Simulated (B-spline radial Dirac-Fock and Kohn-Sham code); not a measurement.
**Ionisation of each subshell: Ac¹⁹⁺**

System: actinium as Ac¹⁹⁺ in the configuration 1s2 2s2 2p6 3s2 3p6 3d10 4s2 4p6 4d10 4f14 5s2 5p6 5d2; nuclear rms radius 5.6697 fm (A = 227).

The run's input, task.json:

```json
{"items": [{
  "Z": 89,
  "q": 19,
  "cfg": [[1, 0, 2], [2, 0, 2], [2, 1, 6], [3, 0, 2], [3, 1, 6], [3, 2, 10], [4, 0, 2], [4, 1, 6], [4, 2, 10], [4, 3, 14], [5, 0, 2], [5, 1, 6], [5, 2, 2]],
  "A": 227,
  "rrms": 5.6697,
  "do": ["binding"]
}]}
```

Command: `python xray_run.py task.json out`

Method: Dirac-Fock energy differences between relaxed states, corrected for Breit and QED terms. Computed with a radial finite-basis atomic code. Correlation and solid-state effects are left out. Energies are counted from the vacuum level.

All terms are in eV, carry their sign (relaxation lowers the binding energy) and add up to the binding energy; ⟨r⟩ is the mean radius of the orbital in the initial state.

```tsv
subshell	−ε (Koopmans)	relaxation	Breit	self-energy	vacuum polarisation	binding energy	⟨r⟩ (bohr)
K (1s)	107924.7	-91.29	-427.91	-298.76	71.17	107177.9	0.014
L1 (2s)	20416.0	-50.89	-52.23	-47.75	10.90	20276.0	0.059
L2 (2p1/2)	19651.5	-56.39	-86.23	-3.41	1.11	19506.6	0.048
L3 (2p3/2)	16397.0	-51.01	-47.29	-4.28	-0.34	16294.1	0.058
M1 (3s)	5468.7	-25.06	-10.27	-11.21	2.53	5424.7	0.154
M2 (3p1/2)	5123.4	-26.50	-17.31	-1.08	0.28	5078.7	0.145
M3 (3p3/2)	4371.2	-23.62	-8.86	-1.12	-0.10	4337.5	0.163
M4 (3d3/2)	3822.0	-27.05	-7.67	0.74	-0.12	3787.9	0.141
M5 (3d5/2)	3668.0	-26.08	-5.07	0.34	-0.11	3637.1	0.146
N1 (4s)	1693.4	-7.54	-2.41	-2.95	0.67	1681.1	0.336
N2 (4p1/2)	1538.0	-7.65	-4.09	-0.23	0.07	1526.1	0.336
N3 (4p3/2)	1341.8	-6.29	-1.86	-0.24	-0.03	1333.4	0.369
N4 (4d3/2)	1091.2	-6.56	-1.35	0.21	-0.04	1083.4	0.368
N5 (4d5/2)	1054.3	-6.16	-0.73	0.12	-0.03	1047.5	0.378
N6 (4f5/2)	726.5	-6.76	-0.09	0.18	-0.03	719.8	0.369
N7 (4f7/2)	717.3	-6.54	0.18	0.15	-0.03	711.0	0.374
O1 (5s)	653.7	-0.97	-0.64	-0.78	0.18	651.5	0.690
O2 (5p1/2)	587.4	-0.96	-1.01	-0.05	0.02	585.4	0.712
O3 (5p3/2)	536.8	-0.74	-0.45	-0.05	-0.01	535.5	0.771
O4,5 (5d)	438.9	-0.56	-0.19	0.05	-0.01	438.2	0.847
```

For the deepest level, K (1s), the Breit terms make up -0.399 % of the binding energy, QED -0.212 % and orbital relaxation -0.085 %.

Spin-orbit splittings: 2p 3212.5 eV, 3p 741.3 eV, 3d 150.8 eV, 4p 192.7 eV, 4d 35.90 eV, 4f 8.79 eV, 5p 49.86 eV.

Going to the tabulated ground configuration of the next ion removes an electron from O4,5 (5d), computed at 438.2 eV. NIST lists 444 ± 4 eV as the ionisation energy of this species (theoretical), +5.83 eV from the computed value. Where a p, d or f shell is open in either ion the computed value averages over both j values and all terms, while the table refers to the lowest levels; that difference holds spin-orbit splitting (largest in heavy or highly charged ions), term energies where several electrons share open shells, and correlation, and it can reach 10 % or more.
